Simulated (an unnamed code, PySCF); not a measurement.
Reaction 2 R1 → P1, each structure at its B3LYP-D3(BJ)/def2-SVP stationary point, reached from a drawn start (curvature not checked).
P1: C16H10F6O2 (SMILES FC1(F)C(F)(F)C(F)(Oc2ccccc2)C1(F)Oc1ccccc1), charge 0, multiplicity 1.
R1, C8H5F3O (SMILES FC(F)=C(F)Oc1ccccc1) (charge 0, multiplicity 1, Z-matrix in Å and degrees):
```
C
O 1 1.3916
C 2 1.3376 1 119.24
C 3 1.3342 2 123.24 1 -106.11
F 4 1.3159 3 123.27 2 3.26
F 4 1.3165 5 112.90 3 179.04
F 3 1.3378 4 120.45 5 -178.85
C 1 1.3954 2 115.91 3 170.98
H 8 1.0912 1 118.93 2 -0.13
C 8 1.3951 9 121.87 1 179.64
H 10 1.0924 8 119.45 9 0.15
C 1 1.3959 2 122.78 3 -9.30
H 12 1.0904 1 120.69 2 -1.31
C 12 1.3982 13 120.53 1 179.11
H 14 1.0925 12 119.16 13 0.91
C 14 1.3966 15 120.11 12 179.57
H 16 1.0919 14 120.19 15 0.28
```

P less R. No zero-point or thermal terms. One arrangement of each flexible species, with no search for the lowest.

Frozen-core correlation throughout.

Codes used: unnamed code; PySCF for the D3/D4 terms. All values are computed, each at the level named.

| level | reaction energy (eV) |
|---|---|
| HF/cc-pVDZ | -2.027 |
| HF/cc-pVTZ | -1.838 |
| PBE/def2-TZVPP | -1.531 |
| PBE-D4/def2-TZVPP | -1.809 |
| r2SCAN/def2-TZVPP | -1.975 |
| B3LYP/def2-TZVPP | -1.370 |
| B3LYP-D4/def2-TZVPP | (withheld) |
| wB97M-V/def2-TZVPP | (withheld) |
| MP2/cc-pVDZ | (withheld) |

**Question.** Complete the blanks.

**Answer.** 
- B3LYP-D4/def2-TZVPP, reaction energy (eV): -1.785
- wB97M-V/def2-TZVPP, reaction energy (eV): -2.218
- MP2/cc-pVDZ, reaction energy (eV): -2.415
